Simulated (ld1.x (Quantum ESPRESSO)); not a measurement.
Building the TM potential for Md (PBE, fully relativistic).

Input for ld1.x (Quantum ESPRESSO) 7.5:

```
&input
   title='Md', zed=101., rel=2, dft='PBE', iswitch=3,
   config='[Rn] 5f13 6d0 7s1 7p0', rel_dist='average',
   nld=7, rlderiv=3.10, eminld=-7.0, emaxld=5.0, deld=0.02
 /
 &inputp
   pseudotype=2, tm=.true., lloc=2,
   nlcc=.false.,
   file_pseudopw='Md.UPF', file_wfcaegen='ae.wfc', file_wfcncgen='nc.wfc', file_beta='beta', file_chi='chi'
 /
4
6S  1  0   2.00   0.00  1.20  1.20  0.0
6P  2  1   6.00   0.00  2.30  2.30  0.0
5F  4  3  13.00   0.00  0.80  0.80  0.0
6D  3  2   0.00   0.00  2.85  2.85  0.0
 &test
   configts(1)='5f13 6s2 6p6 6d0 7s1 7p0'
 /
```

Command:

```bash
ld1.x < Md.in > Md.out
```

Output (shortened: banner, matrices, multipoles, cross overlaps and the repeated all-electron block are left out):

```
Program LD1 v.7.5
     --------------------------- All-electron run ----------------------------

     Md
     dirac relativistic calculation

     atomic number is101.00
     dft =PBE   lsd =0 sic =0 latt =0  beta=0.20 tr2=1.0E-14
     Exchange-correlation= PBE
                           (   1   4   3   4   0   0   0)
     mesh =1299 r(mesh) = 100.47204 a.u. xmin = -7.00 dx = 0.01250
     1 Ry =  13.60569312 eV, c = 137.03599908

     n l j   nl                  e(Ry)          e(Ha)          e(eV)
     Spin orbit split results
     1 0 0.5 1S 1( 2.00)    -10749.1003     -5374.5501   -146248.9596
     2 0 0.5 2S 1( 2.00)     -2082.6744     -1041.3372    -28336.2288
     2 1 0.5 2P 1( 2.00)     -2012.5798     -1006.2899    -27382.5431
     2 1 1.5 2P 1( 4.00)     -1559.0795      -779.5397    -21212.3569
     3 0 0.5 3S 1( 2.00)      -540.9381      -270.4691     -7359.8384
     3 1 0.5 3P 1( 2.00)      -509.3783      -254.6891     -6930.4446
     3 1 1.5 3P 1( 4.00)      -402.3261      -201.1630     -5473.9252
     4 0 0.5 4S 1( 2.00)      -145.1937       -72.5969     -1975.4611
     4 1 0.5 4P 1( 2.00)      -130.6522       -65.3261     -1777.6135
     4 1 1.5 4P 1( 4.00)      -101.4602       -50.7301     -1380.4370
     3 2 1.5 3D 1( 4.00)      -354.8702      -177.4351     -4828.2546
     3 2 2.5 3D 1( 6.00)      -334.5152      -167.2576     -4551.3116
     5 0 0.5 5S 1( 2.00)       -33.7758       -16.8879      -459.5428
     5 1 0.5 5P 1( 2.00)       -27.7693       -13.8846      -377.8201
     5 1 1.5 5P 1( 4.00)       -20.1492       -10.0746      -274.1433
     4 2 1.5 4D 1( 4.00)       -79.1469       -39.5735     -1076.8488
     4 2 2.5 4D 1( 6.00)       -74.0079       -37.0040     -1006.9294
     6 0 0.5 6S 1( 2.00)        -5.0392        -2.5196       -68.5616
     5 2 1.5 5D 1( 4.00)       -11.5233        -5.7617      -156.7830
     5 2 2.5 5D 1( 6.00)       -10.4040        -5.2020      -141.5531
     4 3 2.5 4F 1( 6.00)       -44.6038       -22.3019      -606.8650
     4 3 3.5 4F 1( 8.00)       -43.1677       -21.5839      -587.3271
     6 1 0.5 6P 1( 2.00)        -3.2627        -1.6314       -44.3916
     6 1 1.5 6P 1( 4.00)        -2.1180        -1.0590       -28.8163
     5 3 2.5 5F 1( 5.57)        -0.9797        -0.4898       -13.3288
     5 3 3.5 5F 1( 7.43)        -0.8222        -0.4111       -11.1868
     6 2 1.5 6D 1( 0.00)        -0.4792        -0.2396        -6.5200
     6 2 2.5 6D 1( 0.00)        -0.4343        -0.2171        -5.9083
     7 0 0.5 7S 1( 1.00)        -0.7128        -0.3564        -9.6978
     7 1 0.5 7P 1( 0.00)        -0.4452        -0.2226        -6.0579
     7 1 1.5 7P 1( 0.00)        -0.3604        -0.1802        -4.9038
     Averaged results
     1 0     1S 1( 2.00)    -10749.1003     -5374.5501   -146248.9596
     2 0     2S 1( 2.00)     -2082.6744     -1041.3372    -28336.2288
     2 1     2P 1( 6.00)     -1710.2463      -855.1231    -23269.0856
     3 0     3S 1( 2.00)      -540.9381      -270.4691     -7359.8384
     3 1     3P 1( 6.00)      -438.0101      -219.0051     -5959.4317
     4 0     4S 1( 2.00)      -145.1937       -72.5969     -1975.4611
     4 1     4P 1( 6.00)      -111.1909       -55.5954     -1512.8292
     3 2     3D 1(10.00)      -342.6572      -171.3286     -4662.0888
     5 0     5S 1( 2.00)       -33.7758       -16.8879      -459.5428
     5 1     5P 1( 6.00)       -22.6892       -11.3446      -308.7022
     4 2     4D 1(10.00)       -76.0635       -38.0318     -1034.8972
     6 0     6S 1( 2.00)        -5.0392        -2.5196       -68.5616
     5 2     5D 1(10.00)       -10.8517        -5.4259      -147.6451
     4 3     4F 1(14.00)       -43.7832       -21.8916      -595.7005
     6 1     6P 1( 6.00)        -2.4995        -1.2498       -34.0080
     5 3     5F 1(13.00)        -0.8897        -0.4448       -12.1048
     6 2     6D 1( 0.00)        -0.4522        -0.2261        -6.1530
     7 0     7S 1( 1.00)        -0.7128        -0.3564        -9.6978
     7 1     7P 1( 0.00)        -0.3887        -0.1943        -5.2885

     final scf error:  8.0E-15 reached in  29 iterations

     Etot =  -71715.601079 Ry,  -35857.800539 Ha, -975740.460406 eV

     Ekin =   93772.522213 Ry,   46886.261107 Ha, 1275840.160604 eV
     Encl = -190669.959111 Ry,  -95334.979555 Ha,-2594196.951433 eV
     Eh   =   26327.185215 Ry,   13163.592607 Ha,  358199.602823 eV
     Exc  =   -1145.349396 Ry,    -572.674698 Ha,  -15583.272399 eV

     normalization and overlap integrals

     s(1S/1S) =  1.000000  <r> =   0.0118  <r2> =    0.0002  r(max) =   0.0067
     s(2S/2S) =  1.000000  <r> =   0.0485  <r2> =    0.0029  r(max) =   0.0417
     s(2P/2P) =  1.000000  <r> =   0.0387  <r2> =    0.0019  r(max) =   0.0297
     s(2P/2P) =  1.000000  <r> =   0.0503  <r2> =    0.0031  r(max) =   0.0392
     s(3S/3S) =  1.000000  <r> =   0.1271  <r2> =    0.0187  r(max) =   0.1191
     s(3P/3P) =  1.000000  <r> =   0.1188  <r2> =    0.0166  r(max) =   0.1091
     s(3P/3P) =  1.000000  <r> =   0.1395  <r2> =    0.0226  r(max) =   0.1284
     s(4S/4S) =  1.000000  <r> =   0.2741  <r2> =    0.0850  r(max) =   0.2618
     s(4P/4P) =  1.000000  <r> =   0.2712  <r2> =    0.0839  r(max) =   0.2586
     s(4P/4P) =  1.000000  <r> =   0.3103  <r2> =    0.1094  r(max) =   0.2967
     s(3D/3D) =  1.000000  <r> =   0.1196  <r2> =    0.0168  r(max) =   0.0988
     s(3D/3D) =  1.000000  <r> =   0.1255  <r2> =    0.0184  r(max) =   0.1038
     s(5S/5S) =  1.000000  <r> =   0.5559  <r2> =    0.3458  r(max) =   0.5339
     s(5P/5P) =  1.000000  <r> =   0.5725  <r2> =    0.3684  r(max) =   0.5474
     s(5P/5P) =  1.000000  <r> =   0.6547  <r2> =    0.4814  r(max) =   0.6203
     s(4D/4D) =  1.000000  <r> =   0.3037  <r2> =    0.1062  r(max) =   0.2822
     s(4D/4D) =  1.000000  <r> =   0.3148  <r2> =    0.1139  r(max) =   0.2930
     s(6S/6S) =  1.000000  <r> =   1.2302  <r2> =    1.6940  r(max) =   1.1161
     s(5D/5D) =  1.000000  <r> =   0.7142  <r2> =    0.5797  r(max) =   0.6521
     s(5D/5D) =  1.000000  <r> =   0.7423  <r2> =    0.6262  r(max) =   0.6770
     s(4F/4F) =  1.000000  <r> =   0.2971  <r2> =    0.1025  r(max) =   0.2429
     s(4F/4F) =  1.000000  <r> =   0.3024  <r2> =    0.1060  r(max) =   0.2490
     s(6P/6P) =  1.000000  <r> =   1.3742  <r2> =    2.1307  r(max) =   1.2182
     s(6P/6P) =  1.000000  <r> =   1.6676  <r2> =    3.1499  r(max) =   1.4332
     s(5F/5F) =  1.000000  <r> =   1.0656  <r2> =    1.4104  r(max) =   0.7964
     s(5F/5F) =  1.000000  <r> =   1.1113  <r2> =    1.5520  r(max) =   0.8166
     s(6D/6D) =  1.000000  <r> =   2.9180  <r2> =   10.2283  r(max) =   2.1115
     s(6D/6D) =  1.000000  <r> =   3.1551  <r2> =   11.9458  r(max) =   2.3045
     s(7S/7S) =  1.000000  <r> =   3.4525  <r2> =   13.4183  r(max) =   2.9963
     s(7P/7P) =  1.000000  <r> =   4.3536  <r2> =   21.4071  r(max) =   3.7057
     s(7P/7P) =  1.000000  <r> =   5.1181  <r2> =   29.4254  r(max) =   4.4700

     ------------------------ End of All-electron run ------------------------

     --------------------- Generating NC pseudopotential ---------------------

      Generating local pot.: lloc=2, j= 1.50, matching radius rcloc =   2.8500

      Generating local pot.: lloc=2, j= 2.50, matching radius rcloc =   2.8500

     Fully relativistic calculation: |psi|^2

     Wfc 6S LC norm =  0.99957922 SC norm =  0.00042076 missing  0.00000002

     Wfc 6P LC norm =  0.99966659 SC norm =  0.00033337 missing  0.00000004

     Wfc 6P LC norm =  0.99977782 SC norm =  0.00022169 missing  0.00000049

     Wfc 5F LC norm =  0.99944824 SC norm =  0.00055176 missing  0.00000000

     Wfc 5F LC norm =  0.99948152 SC norm =  0.00051820 missing  0.00000028

      Wfc   6S  rcut= 1.203  Using Troullier-Martins method

      Wfc   6P  rcut= 2.305  Using Troullier-Martins method

      Wfc   6P  rcut= 2.305  Using Troullier-Martins method

      Wfc   5F  rcut= 0.806  Using Troullier-Martins method

      Wfc   5F  rcut= 0.806  Using Troullier-Martins method

     ------------------- End of pseudopotential generation -------------------

     Computing logarithmic derivative in   3.09148

       Warning: n=4, l=3 expected 0 nodes, found 1
       Setting wfc to zero for this iteration
       (This warning will only be printed once per wavefunction)

       Warning: n=1, l=0 expected 0 nodes, found 1
       Setting wfc to zero for this iteration
       (This warning will only be printed once per wavefunction)

       Warning: n=2, l=1 expected 0 nodes, found 1
       Setting wfc to zero for this iteration
       (This warning will only be printed once per wavefunction)

     Computing logarithmic derivative in   3.09148
     Computing the partial wave expansion
     R is outside the sphere for l=    0 j= 0.50
     R is outside the sphere for l=    1 j= 0.50
     R is outside the sphere for l=    1 j= 1.50
       no projector for channel:   2
       no projector for channel:   2
     R is outside the sphere for l=    3 j= 2.50
     R is outside the sphere for l=    3 j= 3.50

     ---------------------- Testing the pseudopotential ----------------------

     Md
     dirac relativistic calculation

     atomic number is101.00   valence charge is 23.00
     dft =PBE   lsd =0 sic =0 latt =0  beta=0.20 tr2=1.0E-14
     mesh =1299 r(mesh) = 100.47204 xmin = -7.00 dx = 0.01250

     n l  j  nl             e AE (Ry)       e PS (Ry)    De AE-PS (Ry)
     4 3 2.5 5F   1( 5.57)       -0.97965       -0.97781       -0.00184
     4 3 3.5 5F   1( 7.43)       -0.82221       -0.82204       -0.00017
     1 0 0.5 6S   1( 2.00)       -5.03919       -5.03927        0.00008
     2 1 0.5 6P   1( 2.00)       -3.26272       -3.26272       -0.00000
     2 1 1.5 6P   1( 4.00)       -2.11796       -2.11796        0.00000
     3 2 1.5 6D   1( 0.00)       -0.47921       -0.45073       -0.02848  !
     3 2 2.5 6D   1( 0.00)       -0.43425       -0.45073        0.01648  !
     2 0 0.5 7S   1( 1.00)       -0.71277       -0.79359        0.08082  !
     3 1 0.5 7P   1( 0.00)       -0.44525       -0.44991        0.00466
     3 1 1.5 7P   1( 0.00)       -0.36042       -0.36636        0.00594  !

     eps = 2.0E-15  iter = 23

     Etot =  -71715.601079 Ry,  -35857.800539 Ha, -975740.460406 eV
     Etotps =  -367.097713 Ry,    -183.548856 Ha,   -4994.618825 eV

     Ekin =     277.397763 Ry,     138.698881 Ha,    3774.188832 eV
     Encl =    -740.702816 Ry,    -370.351408 Ha,  -10077.775208 eV
     Ehrt =     339.774295 Ry,     169.887148 Ha,    4622.864790 eV
     Ecxc =     -33.146192 Ry,     -16.573096 Ha,    -450.976919 eV
     Epseu=    -210.420762 Ry,    -105.210381 Ha,   -2862.920320 eV

     ---------------------- End of pseudopotential test ----------------------
```

Generation and configuration tests took about 17 s on one core of a shared server CPU.
